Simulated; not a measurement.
Results of a calculation; reference values are marked as such.
La, configuration [Xe] 5d1 6s1 7s1 (not the ground configuration). Level of theory: non-relativistic Kohn-Sham, BP86, spin-unpolarised, spherical densities, point nucleus; relativity is left out, which matters for an element this heavy (a radial shooting solver on a logarithmic mesh with Libxc functionals).

Radial electron density D(r) = 4 pi r^2 rho(r):

r (bohr),D(r) (e/bohr)
0.001045,1.597
0.001236,2.187
0.001462,2.982
0.001729,4.048
0.002045,5.464
0.002419,7.326
0.002839,9.618
0.003359,12.69
0.003973,16.55
0.0047,21.33
0.00556,27.06
0.006577,33.75
0.00778,41.22
0.009203,49.13
0.01089,56.94
0.01288,63.88
0.01523,69.10
0.01802,71.85
0.02115,71.86
0.02502,69.55
0.02959,66.25
0.03501,64.18
0.04141,65.68
0.04899,71.94
0.05795,81.81
0.06855,91.47
0.08109,95.99
0.09592,92.45
0.1135,82.89
0.1342,74.05
0.1588,72.54
0.1863,77.92
0.2204,82.74
0.2607,76.93
0.3084,59.17
0.3649,39.48
0.4316,29.60
0.5106,31.02
0.604,34.59
0.7145,31.73
0.8452,22.88
0.9998,14.15
1.183,9.473
1.399,7.964
1.642,7.031
1.942,5.343
2.297,3.355
2.718,1.844
3.215,1.016
3.803,0.6187
4.499,0.3801
5.322,0.2075
6.295,0.1152
7.447,0.1046
8.809,0.1355
10.42,0.1415
12.23,0.1056
14.47,0.05206
17.11,0.01611
20.24,0.003045
23.95,0.0003628

D(r) has 5 maxima, at r = 0.0195, 0.0824, 0.222, 0.619, 9.77 bohr, and minima at 0.0359, 0.150, 0.453, 6.99 bohr, inside which lie 1.98, 11.38, 28.94, 56.05 electrons.

The calculation behind this took 0.16 s (wall time) on one thread (processor not recorded).
